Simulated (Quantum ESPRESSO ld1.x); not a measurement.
Fr XL, 48 electrons, occupied as [Kr] 4d10 4f2. Method: non-relativistic Kohn-Sham, LDA (Slater exchange, VWN5 correlation), spin-unpolarised, spherical densities, point nucleus; relativity is left out, which matters for an element this heavy; computed with ld1.x of Quantum ESPRESSO 7.5.

X-ray form factor f0, the Fourier transform of the density (f0(0) = 48):

| sin(theta)/lambda (1/angstrom) | f0 (electrons) |
|---|---|
| 0.05 | 47.936 |
| 0.1 | 47.746 |
| 0.15 | 47.431 |
| 0.2 | 46.995 |
| 0.25 | 46.444 |
| 0.3 | 45.784 |
| 0.4 | 44.167 |
| 0.5 | 42.218 |
| 0.6 | 40.017 |
| 0.8 | 35.209 |
| 1 | 30.388 |
| 1.25 | 25.066 |
| 1.5 | 20.931 |
| 2 | 15.894 |

The calculation behind this needed 0.91 s of wall time on one thread (processor not recorded).
